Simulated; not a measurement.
C₆H₁₆Cl₂N₂Ti (`CC[N](C)[Ti]([Cl])([Cl])[N](C)CC`). The species carries charge 0 and has multiplicity 1. Correlated methods include outer-core shells of Ti, which these sets cover unevenly. Scalar relativity is left out up to krypton.

```xyz
27

C     2.669    0.566    0.800
C     1.567    1.600    0.785
N     0.508    1.357   -0.171
C    -0.530    2.368   -0.081
Ti    0.186    0.070   -1.473
Cl    2.039   -0.912   -2.236
Cl   -0.934    0.945   -3.212
N    -0.861   -1.265   -0.716
C    -1.165   -2.246   -1.743
C    -1.424   -1.638    0.559
C    -1.126   -0.684    1.691
H     3.374    0.799    1.600
H     2.276   -0.438    0.979
H     3.216    0.545   -0.143
H     1.108    1.661    1.784
H     1.997    2.594    0.590
H    -0.913    2.437    0.945
H    -0.143    3.354   -0.369
H    -1.371    2.139   -0.740
H    -0.734   -1.964   -2.709
H    -0.757   -3.229   -1.478
H    -2.249   -2.337   -1.888
H    -2.514   -1.741    0.443
H    -1.055   -2.641    0.820
H    -1.534    0.307    1.495
H    -0.052   -0.587    1.857
H    -1.579   -1.060    2.611
```

(1) Give the diagnostics of a CCSD(T)/def2-TZVPP run (frozen core). (Estimate.)

Answers

(1) The program gave: T1 = 0.0218, largest single amplitude 0.078, largest double 0.045, (T) share of the correlation energy 4.9 %, 15 CCSD cycles. The RHF solution is stable towards an unrestricted one. T1 lies over the customary mark of 0.02 for closed shells; compounds of d metals often pass it without a breakdown.
